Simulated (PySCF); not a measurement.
Diatomics of Mg with the halogens

PBE0 with double-zeta basis sets in PySCF, for the lowest determinant that a PBE0 search found; no spin–orbit coupling. De refers to high-spin ground-configuration atoms. A positive dipole means M(−)Mg(+).

```
 M               basis  state (unpaired electrons)  Re (Å)  ωe (cm⁻¹)  De (eV)  μ (D)
 F          x2c-SVPall               doublet (σ ↑)   1.768        722     4.47   3.13
Cl            def2-SVP               doublet (σ ↑)   2.231        464     3.39   3.23
Br  cc-pVDZ/cc-pVDZ-PP               doublet (σ ↑)   2.380        364     2.82   3.34
 I            def2-SVP               doublet (σ ↑)   2.612        304     2.29   3.27
At            def2-SVP               doublet (σ ↑)   2.703        279     2.04   3.00
```

Q: By what factor does the harmonic wavenumber vary along the series?

A: At PBE0 it runs from 279 cm⁻¹ (MgAt) to 722 cm⁻¹ (MgF), a factor of 2.59.

The rows differ in basis set, which adds steps of its own.

Down a group the atoms grow and get heavier, so bonds lengthen and wavenumbers fall; this series shows no clear exception.

These are scalar-relativistic numbers at best; spin–orbit coupling would shift them, the dissociation energy most. States were picked by a PBE0 search and need not be the measured ground states.
